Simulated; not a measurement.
Species: Db. Configuration: [Rn] 5f14 6d2 7s2 7d1 (not the ground configuration). Calculated with a radial shooting solver on a logarithmic mesh with Libxc functionals: Dirac Kohn-Sham, PBE, spin-unpolarised, spherical densities, finite nucleus; open shells fill j = l - 1/2 first; Fermi nuclear charge, rms radius 5.96 fm (estimated from 0.836 A^(1/3) + 0.57 fm).

Unscreened Slater integrals over Kohn-Sham orbitals (hartree). Large and small components are both included. Empty in this configuration: 6d5/2.

integral              value
F0(7d3/2,7d3/2)    0.084104
F2(7d3/2,7d3/2)    0.045747
F0(7d3/2,6d3/2)     0.10809
F2(7d3/2,6d3/2)    0.012037
G0(7d3/2,6d3/2)   0.0023862
G2(7d3/2,6d3/2)   0.0027990
F0(7d3/2,7s1/2)     0.10691
G2(7d3/2,7s1/2)   0.0024830
F0(7d3/2,5f7/2)     0.11025
F2(7d3/2,5f7/2)   0.0043410
G3(7d3/2,5f7/2)   0.0011014
G5(7d3/2,5f7/2)  0.00086388
F0(7d3/2,6d5/2)     0.10780
F2(7d3/2,6d5/2)    0.013236
G2(7d3/2,6d5/2)   0.0029061
G4(7d3/2,6d5/2)   0.0022946
F0(6d3/2,6d3/2)     0.40830
F2(6d3/2,6d3/2)     0.21179
F0(6d3/2,7s1/2)     0.34165
G2(6d3/2,7s1/2)     0.12783
F0(6d3/2,5f7/2)     0.51802
F2(6d3/2,5f7/2)     0.15192
G3(6d3/2,5f7/2)    0.055693
G5(6d3/2,5f7/2)    0.042678
F0(6d3/2,6d5/2)     0.39287
F2(6d3/2,6d5/2)     0.20266
G2(6d3/2,6d5/2)     0.20186
G4(6d3/2,6d5/2)     0.13251
F0(7s1/2,7s1/2)     0.30731
F0(7s1/2,5f7/2)     0.39118
G3(7s1/2,5f7/2)    0.018394
F0(7s1/2,6d5/2)     0.33358
G2(7s1/2,6d5/2)     0.13792
F0(5f7/2,5f7/2)     0.99359
F2(5f7/2,5f7/2)     0.49665
F4(5f7/2,5f7/2)     0.32653
F6(5f7/2,5f7/2)     0.24076
F0(5f7/2,6d5/2)     0.48552
F2(5f7/2,6d5/2)     0.13190
F4(5f7/2,6d5/2)    0.064208
G1(5f7/2,6d5/2)    0.055562
G3(5f7/2,6d5/2)    0.044665
G5(5f7/2,6d5/2)    0.034486
F0(6d5/2,6d5/2)     0.37918
F2(6d5/2,6d5/2)     0.19592
F4(6d5/2,6d5/2)     0.12838

Run time: the calculation behind this took 0.26 s on one thread (processor not recorded).
